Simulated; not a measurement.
The hassium ion Hs+, 107 electrons, occupied as [Rn] 5f14 6d5 7s2. Method: Dirac Kohn-Sham, PBEsol, spin-unpolarised, spherical densities, finite nucleus; open shells fill j = l - 1/2 first; Fermi nuclear charge, rms radius 5.97 fm (estimated from 0.836 A^(1/3) + 0.57 fm); computed with a radial shooting solver on a logarithmic mesh with Libxc functionals.

Unscreened Slater integrals over Kohn-Sham orbitals (eV). Large and small components are both included.

\begin{tabular}{lr}
integral & value \\ \hline
F0(6d5/2,6d5/2) & 12.102 \\
F2(6d5/2,6d5/2) & 6.3453 \\
F4(6d5/2,6d5/2) & 4.2015 \\
F0(6d5/2,6d3/2) & 12.526 \\
F2(6d5/2,6d3/2) & 6.5548 \\
G2(6d5/2,6d3/2) & 6.5237 \\
G4(6d5/2,6d3/2) & 4.3281 \\
F0(6d5/2,7s1/2) & 10.337 \\
G2(6d5/2,7s1/2) & 4.0410 \\
F0(6d5/2,5f7/2) & 15.350 \\
F2(6d5/2,5f7/2) & 4.3101 \\
F4(6d5/2,5f7/2) & 2.1047 \\
G1(6d5/2,5f7/2) & 1.5730 \\
G3(6d5/2,5f7/2) & 1.3536 \\
G5(6d5/2,5f7/2) & 1.0730 \\
F0(6d3/2,6d3/2) & 13.004 \\
F2(6d3/2,6d3/2) & 6.8424 \\
F0(6d3/2,7s1/2) & 10.561 \\
G2(6d3/2,7s1/2) & 3.6608 \\
F0(6d3/2,5f7/2) & 16.341 \\
F2(6d3/2,5f7/2) & 4.9408 \\
G3(6d3/2,5f7/2) & 1.6874 \\
G5(6d3/2,5f7/2) & 1.3252 \\
F0(7s1/2,7s1/2) & 9.3714 \\
F0(7s1/2,5f7/2) & 11.933 \\
G3(7s1/2,5f7/2) & 0.53312 \\
F0(5f7/2,5f7/2) & 30.224 \\
F2(5f7/2,5f7/2) & 15.285 \\
F4(5f7/2,5f7/2) & 10.131 \\
F6(5f7/2,5f7/2) & 7.5032 \\
\end{tabular}

The run behind this took 0.17 s of wall time on one thread (processor not recorded).
